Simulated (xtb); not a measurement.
xtb input:

```bash
xtb mol.xyz --gfn 2 --sp --chrg 0 --uhf 0
```
mol.xyz:
```
3

F     -1.21299123    -0.50470806     0.01613613
S     -0.00574452     0.55322190     0.00745691
F      1.22320370    -0.47879753    -0.02939285
```

**Question.** Which total energy does the run end on?

**Answer.** -12.68590 Eh (GFN2-xTB).
